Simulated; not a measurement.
Consider the ligand exchange at a B–F bond: `NBF` + `NC=O` → `NBNC=O` + H–F.

Computed with an electronic-structure code on PBE0-D4/def2-TZVP structures; ΔE is electronic, products minus reactants. CBS: MP2 limit from def2 TZ/QZ plus the TZ coupled-cluster correction, frozen cores. This one scheme is used for every species. Functionals use def2-TZVPP. Each species was taken in one conformer, which may not be the lowest.

`NBF`:

Cartesian coordinates in Å:
```
N -0.524 -0.484 0.149
B 0.501 0.405 -0.154
F 0.365 1.695 0.172
H -0.472 -1.461 -0.074
H -1.374 -0.202 0.607
H 1.504 0.047 -0.700
```

`NC=O`:

```xyz
6

N     0.418    0.346    0.429
C    -0.401   -0.325   -0.410
O    -1.261    0.181   -1.087
H     0.325    1.344    0.516
H     1.117   -0.132    0.968
H    -0.198   -1.413   -0.415
```

`NBNC=O`:

```xyz
10

N     1.666   -0.679    0.555
B     0.723    0.226    0.061
N    -0.659   -0.169   -0.069
C    -1.685    0.614   -0.537
O    -1.589    1.752   -0.910
H     1.466   -1.621    0.843
H     2.632   -0.427    0.654
H     1.050    1.324   -0.255
H    -0.951   -1.098    0.195
H    -2.654    0.077   -0.539
```

H–F:

Cartesian coordinates in Å:
```
F 0.191 0.313 0.277
H -0.191 -0.313 -0.277
```

```
             level  ΔE (eV)
           BLYP-D4     0.64
            r2SCAN     0.67
RPA@PBE/def2-TZVPP     0.57
     CCSD/def2-SVP     0.69
```

**Question.** What does CCSD(T)/CBS give? (Estimate.)

**Answer.** The calculation gave: +0.54 eV. The listed levels differ from it by 0.10, 0.13, 0.03, 0.15 eV.

Largest T1 diagnostic among the species: 0.016.

In def2-TZVPP, CCSD(T) changes the Hartree–Fock value by −0.20 eV (the triples alone add −0.02 eV) and MP2 changes it by −0.22 eV. Leaving LDA and LC-ωPBE aside and taking each functional with its dispersion term where it has one, the values, not all of them listed here, spread over 0.15 eV, from revPBE-D4 to B97M-V. LDA lies −0.04 eV from PBE without D4.

CCSD(T)/CBS has its own doubt, a few kJ/mol and more with outer-core shells, so smaller differences from it don't rank the levels.

Wall times of runs on species here (2 to 10 atoms): CCSD(T)/def2-SVP single point (4 runs), 0.15 to 11 s each; BLYP-D4/def2-TZVPP single point (4 runs), 0.15 to 4.7 s each; PBE-D4/def2-TZVPP single point (4 runs), 0.2 to 5.5 s each; B97M-V/def2-TZVPP single point (4 runs), 0.45 to 20 s each; PBE0-D4/def2-TZVP relaxation (4 runs), 0.76 to 46 s each; PBE0-D4/def2-TZVP vibrational analysis (4 runs), 1.2 s to 4.6 min each. They ran on 2 to 4 threads of AMD EPYC 9R45 or Arm Neoverse N1 (where recorded). Some hosts were shared with other jobs. The program was a development build.
